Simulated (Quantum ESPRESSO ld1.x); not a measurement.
Values are calculated unless marked as measured or tabulated.
All-electron atom: Am II in [Rn] 5f7 7s1. Code: ld1.x of Quantum ESPRESSO 7.5. Model: Dirac Kohn-Sham, LDA (Slater exchange, Perdew-Zunger correlation), spin-unpolarised, spherical densities, point nucleus; open shells fill j = l - 1/2 first.

Radial electron density D(r) = 4 pi r^2 rho(r):

r (bohr)   D(r) (e/bohr)
0.0007275          18.52
0.0009939          27.58
0.001369           40.70
0.001885           58.45
0.002596           80.87
0.003546           105.7
0.004884           130.2
0.006725           146.9
0.009188           149.4
0.01265            139.0
0.01742            130.9
0.024              145.6
0.03278            176.2
0.04514            182.1
0.06217            154.9
0.08493            159.7
0.117              180.6
0.1611             134.2
0.2218             118.6
0.303              128.4
0.4173             71.40
0.5747             44.53
0.7852             35.80
1.081              20.04
1.489              11.43
2.051              5.014
2.801              1.556
3.858             0.4779
5.313             0.1214
7.258            0.01329
9.995          0.0003530

D(r) has 4 maxima, at r = 0.00828, 0.0400, 0.112, 0.278 bohr, and minima at 0.0173, 0.0707, 0.198 bohr, inside which lie 2.09, 10.85, 30.18 electrons.

The calculation behind this took 0.94 s (wall time) on one thread (processor not recorded).
